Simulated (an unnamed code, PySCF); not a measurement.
C₃H₄N₂, charge +1, doublet, at a GFN2-xTB geometry (a state made from the parent by changing its charge; the spin is typed, not shown lowest), with bond 9-4 at 1.4 times its length. Base run: CASSCF(5,5)/6-31G (PySCF).

PySCF was given this input:
```python
from pyscf import gto, scf, mcscf
import numpy

mol = gto.M(
    atom='''
C    -0.871830   -0.811025    0.019808
C    -0.935172    0.566748   -0.320566
N     0.307186    1.047529   -0.144753
C     1.116277   -0.000786    0.167973
N     0.382985   -1.081589    0.318503
H    -1.680191   -1.510087    0.146750
H    -1.801432    1.175443   -0.514020
H     0.607811    2.000906   -0.324817
H     2.615235    0.059865    0.314388
''',
    basis='6-31g',
    charge=1,
    spin=1,
    verbose=4,
)

mf = scf.ROHF(mol)
mf.kernel()
mc = mcscf.CASSCF(mf, 5, 5)
mc.fix_spin_(ss=0.75)
mc.kernel()
occ = numpy.linalg.eigvalsh(mc.fcisolver.make_rdm1(mc.ci, mc.ncas, mc.nelecas))[::-1]
ss = mc.fcisolver.spin_square(mc.ci, mc.ncas, mc.nelecas)[0]
print('natural occupations', occ.round(4), ' <S^2>', round(ss, 4))
```

Programs used: unnamed code, PySCF; a row that names a program was run with it.

Variants of this job, named by their change:

```json
[
 {"change": "base", "ΔE vs base (kcal/mol)": "0.000", "natural occupations": "1.95 1.94 1.00 0.06 0.05", "<S^2> of the state": "0.75"},
 {"change": "code = unnamed; correction = SC-NEVPT2, all electrons", "ΔE vs base (kcal/mol)": "-267.0", "natural occupations": "-", "<S^2> of the state": "-"},
 {"change": "active space = 5 electrons, 7 orbitals", "ΔE vs base (kcal/mol)": "-10.84", "natural occupations": "1.98 1.94 1.00 0.05 0.02 0.01 0.00", "<S^2> of the state": "0.75"},
 {"change": "active space = 9 electrons, 8 orbitals", "ΔE vs base (kcal/mol)": "-25.41", "natural occupations": "2.00 1.95 1.93 1.91 1.01 0.08 0.07 0.06", "<S^2> of the state": "0.75"},
 {"change": "solver = newton", "ΔE vs base (kcal/mol)": "0.000", "natural occupations": "1.95 1.94 1.00 0.06 0.05", "<S^2> of the state": "0.75"},
 {"change": "correction = SC-NEVPT2", "ΔE vs base (kcal/mol)": "-267.0", "natural occupations": "1.95 1.94 1.00 0.06 0.05", "<S^2> of the state": "0.75"},
 {"change": "active space = 7 electrons, 8 orbitals", "ΔE vs base (kcal/mol)": "-29.43", "natural occupations": "1.98 1.94 1.93 1.00 0.06 0.06 0.02 0.01", "<S^2> of the state": "0.75"},
 {"change": "active space = 3 electrons, 3 orbitals", "ΔE vs base (kcal/mol)": "20.16", "natural occupations": "1.95 1.00 0.05", "<S^2> of the state": "0.75"},
 {"change": "orbitals = fixed (CASCI)", "ΔE vs base (kcal/mol)": "30.20", "natural occupations": "2.00 1.99 1.00 0.01 0.00", "<S^2> of the state": "0.75"},
 {"change": "fix_spin_ = off", "ΔE vs base (kcal/mol)": "0.000", "natural occupations": "1.95 1.94 1.00 0.06 0.05", "<S^2> of the state": "0.75"},
 {"change": "conv_tol = 1e-5", "ΔE vs base (kcal/mol)": "0.001", "natural occupations": "1.95 1.94 1.00 0.06 0.05", "<S^2> of the state": "0.75"}
]
```

Active orbitals are taken around the Fermi level unless the row says otherwise; CASSCF can end in different local minima, and two programs can end on different orbitals. State-averaged rows give the lowest state.

Open shells are given as the SCF converged; they aren't shown to be the lowest states, and a large step between rows can be another state.

The unnamed code warned in this series: other orbitals give a lower active-space energy.
